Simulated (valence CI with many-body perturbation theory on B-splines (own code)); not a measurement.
**Basis-set convergence for Mt VII**

Calculated by configuration interaction combined with many-body perturbation theory (CI+MBPT): three valence electrons over a frozen Dirac-Fock core [Rn] 5f14, radial functions for each j: 7 s, 7 p, 8 d, 6 f, 4 g, 1 h, with the one-electron correlation potential Σ1, the two-electron term Σ2, the three-electron term Σ3, Breit, model QED; selected CI, second order for the rest, scaled by the run's own slope (own B-spline code, finite nucleus).

No measured spectrum was set against this ion. As an estimate, terms of the open shell hold to 2 to 4 % of their energy, and close levels can change places; different configurations can be misplaced against each other by 1,000 to 8,000 cm⁻¹. Only levels of the ground parity were solved; by the run's estimate the other parity begins above the list, which can be wrong where configurations are misplaced. The start configuration was taken from a lighter ion of the sequence.

The reference run has the lowest level (6d3/2^3) J=3/2 and an ionisation energy of 80.8242 eV. Its largest variational space holds 7960 state functions.

Levels are named by their leading jj configuration (3d3/2^4 stands for four electrons in 3d with j = 3/2), which in mixed levels can hold well under half, so a name can repeat and another be missing. Letters in brackets count levels of one name in rising energy.

Changed runs:
A. basis 6 s, 6 p, 5 d, 5 f, 1 g
B. basis 5 s, 5 p, 4 d, 4 f

Excitation energies of the reference run in cm⁻¹, and shifts in cm⁻¹:

| Level | Reference | A | B |
| --- | --- | --- | --- |
| (6d3/2^2 6d5/2) J=5/2 [a] | 18768 | -123 | -264 |
| (6d3/2^2 6d5/2) J=3/2 | 23915 | -27 | +103 |
| (6d3/2^2 6d5/2) J=7/2 | 26264 | -16 | +187 |
| (6d3/2^2 6d5/2) J=1/2 | 27312 | -3.2 | +205 |
| (6d3/2^2 6d5/2) J=9/2 | 28000 | +87 | +630 |
| (6d3/2^2 6d5/2) J=5/2 [b] | 42861 | +81 | +493 |
| (6d3/2 6d5/2^2) J=7/2 [a] | 45611 | -33 | +194 |
| (6d3/2 6d5/2^2) J=9/2 | 48719 | -23 | +350 |
| (6d3/2 6d5/2^2) J=3/2 [a] | 51435 | -29 | +75 |
| (6d3/2 6d5/2^2) J=1/2 | 51589 | -36 | +121 |
| (6d3/2 6d5/2^2) J=11/2 | 57090 | +161 | +1189 |
| (6d3/2 6d5/2^2) J=5/2 [a] | 58216 | +129 | +516 |
| Ionisation energy (eV) | 80.8242 | -0.0431 | -0.0834 |

Time and hardware: 3 timed runs behind this took 76 to 97 s of wall time each, on one thread of Arm Neoverse V1. The hosts were shared with other jobs.
